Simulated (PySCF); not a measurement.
Gas-phase reaction: 2 CF3Br ⇌ Br2 + C2F4 + F2

Computed with PySCF and rigid-rotor harmonic-oscillator thermochemistry at 1 bar. † marks an energy on the PBE0/def2-TZVP geometry and frequencies; other levels use their own. CCSD(T) freezes the core. All species are closed-shell singlets. Br: all electrons, no relativistic terms. CCSD(T) isn't extrapolated to the basis-set limit; its ΔH°(298 K) is 674.9 kJ in def2-SVP and 670.7 kJ in def2-TZVPP. The harmonic model lacks anharmonicity and excited electronic states, which grow with temperature; levels with a mode under 35 cm⁻¹ are left out.

ΔH° and ΔS° at 298 K: CCSD(T)/def2-SVP† 675 kJ, 151 J/K; CCSD(T)/def2-TZVPP† 671 kJ, 151 J/K; PBE/def2-SVP 661 kJ, 152 J/K.

Task: With the heat capacities included, give log10 K (1 bar) at 500, 600, 1000, 1800, 2500 K from CCSD(T)/def2-SVP†, CCSD(T)/def2-TZVPP†, PBE/def2-SVP.

Result: 
| T (K) | CCSD(T)/def2-SVP† | CCSD(T)/def2-TZVPP† | PBE/def2-SVP |
|---|---|---|---|
| 500 | -62.6 | -62.2 | -61.1 |
| 600 | -50.9 | -50.5 | -49.6 |
| 1000 | -27.4 | -27.2 | -26.6 |
| 1800 | -11.9 | -11.8 | -11.4 |
| 2500 | -6.5 | -6.4 | -6.1 |
